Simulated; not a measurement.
Species: Ba V. Configuration: [Kr] 4d10 5s2 5p4. Method: scalar-relativistic Kohn-Sham, OLYP, spin-polarised, spherical densities, finite nucleus; open shells are filled with parallel spins first (spin-orbit coupling, left out, can overturn this in heavy ions); Fermi nuclear charge, rms radius 4.8378 fm; computed with a radial shooting solver on a logarithmic mesh with Libxc functionals.

Unscreened Slater integrals over Kohn-Sham orbitals (cm^-1). They are taken over the spin-up orbitals. Empty in this configuration: 4f.

integral,value
"F0(5p,5p)",111620
"F2(5p,5p)",61054
"F0(5p,5s)",117750
"G1(5p,5s)",79962
"F0(5p,4d)",137820
"F2(5p,4d)",41337
"G1(5p,4d)",12324
"G3(5p,4d)",11938
"F0(5p,4f)",127290
"F2(5p,4f)",51554
"G2(5p,4f)",32582
"G4(5p,4f)",24469
"F0(5s,5s)",125460
"F0(5s,4d)",152120
"G2(5s,4d)",17900
"F0(5s,4f)",138400
"G3(5s,4f)",34227
"F0(4d,4d)",248320
"F2(4d,4d)",126420
"F4(4d,4d)",84423
"F0(4d,4f)",199610
"F2(4d,4f)",91896
"F4(4d,4f)",57709
"G1(4d,4f)",108380
"G3(4d,4f)",66738
"G5(4d,4f)",46829
"F0(4f,4f)",169280
"F2(4f,4f)",78416
"F4(4f,4f)",48757
"F6(4f,4f)",34947

Derived for the open shells (J is the average intra-shell exchange parameter used in DFT+U). 5p: J = F2/5 = 12210 cm^-1.

The calculation behind this needed 0.22 s (wall time) on one thread (processor not recorded).
